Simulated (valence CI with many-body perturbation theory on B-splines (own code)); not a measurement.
Questions on Pa78+

Level of theory: configuration interaction combined with many-body perturbation theory (CI+MBPT): three valence electrons over a frozen Dirac-Fock core [Ne], radial functions for each j: 11 s, 11 p, 10 d, 8 f, 5 g, 2 h, with the one-electron correlation potential Σ1 (screened to all orders), the two-electron term Σ2, the three-electron term Σ3, Breit, model QED; selected single and double excitations, second order for the rest, scaled by the run's own slope (own B-spline code, finite nucleus).

The last digits are not significant, and no measured levels were compared; by estimate large intervals hold to a few tenths of a per cent, small ones and those within an open d or f shell to about a per cent.

Levels are named by their leading jj configuration (3d3/2^4 stands for four electrons in 3d with j = 3/2), which in mixed levels can hold well under half, so a name can repeat and another be missing.

Rates and lifetimes use the calculated energies. Strong lines usually hold to 10 to 20 %, long lifetimes can be off by a factor of two.

Task: What is the ground level?

Result: (3s^2 3p1/2) J=1/2, composition 100 % 3s²3p ²P°, g = 0.635.

Task: Name the longest-lived excited levels whose lifetime is computed, and their main decay.

Result: (3s 3p3/2 3d5/2) J=9/2 at 196.80 Ry lives 215 ps, mostly by M1 to (3s 3p1/2 3d5/2) J=7/2; (3s^2 3p3/2) J=3/2 at 73.39 Ry lives 99.4 ps, mostly by E1 to (3s 3p1/2^2) J=1/2.

Task: Where does the other parity begin?

Result: At (3s 3p1/2^2) J=1/2, 17.51 Ry.

Task: Among levels below 405.68 Ry, which E1 lines absorb most strongly from the ground level?

Result: to (3s^2 3d3/2) J=3/2 at 0.9477 nm, f = 0.710; to (3s 3p1/2 3p3/2) J=1/2 at 0.9847 nm, f = 0.277; to (3s 3p1/2 4p1/2) J=3/2 at 0.2286 nm, f = 0.193.

Task: What is the ionisation energy?

Result: 11285 eV; NIST lists 11290 ± 120 eV (theoretical).

The run behind this took 64 s (wall time) on one thread of Arm Neoverse V1. The host was shared with other jobs.
